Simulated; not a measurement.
**Ligand exchange: C3H7Br + BH2(SH) → C3H8S + BH2Br**

Species: C3H7Br (2-bromopropane) `CC(C)Br`, singlet; BH2(SH), singlet; C3H8S (2-propanethiol) `CC(C)S`, singlet; BH2Br `BBr`, singlet. The partners trade Br for SH: C–Br and B–SH bonds give way to C–SH and B–Br.

Shapes, held fixed at every level: PBE0-D4/def2-TZVP. Flexible molecules stand in one conformer, not always the lowest. Programs: an electronic-structure code. The zero-point and thermal change to 298 K, harmonic and unscaled (PBE0-D4/def2-TZVP), is -1.4 kJ/mol.

| level | kind | ΔH(298 K) (kJ/mol) | less CCSD(T)/def2-TZVPP | core time (sum over the molecules) |
| --- | --- | --- | --- | --- |
| HF/def2-SVP | Hartree–Fock | +10.6 | -6.0 | – |
| SPW92/def2-TZVPP | LDA | +23.4 | +6.8 | 11 s |
| PBE-D4/def2-TZVPP | GGA | +21.9 | +5.3 | 21 s |
| r2SCAN-D4/def2-TZVPP | meta-GGA | +21.2 | +4.6 | 41 s |
| PBE0-D4/def2-TZVPP | global hybrid | +18.3 | +1.7 | 23 s |
| wB97X-V/def2-TZVPP | range-separated hybrid | +15.8 | -0.8 | 61 s |
| B2PLYP/def2-TZVPP | double hybrid | +18.8 | +2.2 | 45 s |
| CCSD(T)/def2-TZVPP | coupled cluster or CI | +16.6 | 0.0 | 16 min |

The highest level, CCSD(T)/def2-TZVPP, gives ΔH(298 K) = +16.6 kJ/mol; the levels span +10.6 to +23.4. The column of differences is taken from that level and isn't an error. No measured value is set beside it here. Relativity is left out for Br unless named. Correlated rows may include outer-core shells of Br, which these sets cover unevenly. Core time is wall time times threads, on shared x86 and Arm servers, and rough.

Run times: 36 timed runs behind this (inputs of 4 to 12 atoms) needed 0.3 s to 3.1 min of wall time each (median 2.6 s), on 2 to 4 threads of AMD EPYC 7R13 or Arm Neoverse V1 (where recorded). Of these: PBE-D4/def2-TZVPP single point (4 runs), 0.66 to 2.6 s each; PBE0-D4/def2-TZVP vibrational analysis (4 runs), 8 s to 2.5 min each. The times give a sense of scale, and aren't a controlled comparison. Some hosts were shared with other jobs. The program was a development build.
